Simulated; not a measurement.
Species: Ne. Configuration: [Ne]. Method: scalar-relativistic Kohn-Sham, B86b exchange with PBE correlation, spin-polarised, spherical densities, finite nucleus; Fermi nuclear charge, rms radius 3.0055 fm; computed with a radial shooting solver on a logarithmic mesh with Libxc functionals.

Radial electron density D(r) = 4 pi r^2 rho(r):

| r (bohr) | D(r) (e/bohr) |
|---|---|
| 0.01302 | 1.035 |
| 0.01604 | 1.475 |
| 0.01974 | 2.074 |
| 0.0245 | 2.901 |
| 0.03017 | 3.923 |
| 0.03714 | 5.171 |
| 0.0461 | 6.660 |
| 0.05676 | 8.168 |
| 0.06988 | 9.555 |
| 0.08673 | 10.58 |
| 0.1068 | 10.89 |
| 0.1315 | 10.34 |
| 0.1632 | 8.961 |
| 0.2009 | 7.252 |
| 0.2473 | 5.817 |
| 0.307 | 5.238 |
| 0.378 | 5.729 |
| 0.4691 | 6.870 |
| 0.5775 | 7.761 |
| 0.7111 | 7.766 |
| 0.8825 | 6.666 |
| 1.087 | 4.929 |
| 1.338 | 3.122 |
| 1.66 | 1.642 |
| 2.044 | 0.7469 |
| 2.517 | 0.2837 |
| 3.124 | 0.08308 |
| 3.846 | 0.01951 |

D(r) has 2 maxima, at r = 0.104, 0.641 bohr, and minima at 0.307 bohr, inside which lie 2.21 electrons.

Run time: the run behind this needed 0.12 s on one thread (processor not recorded).
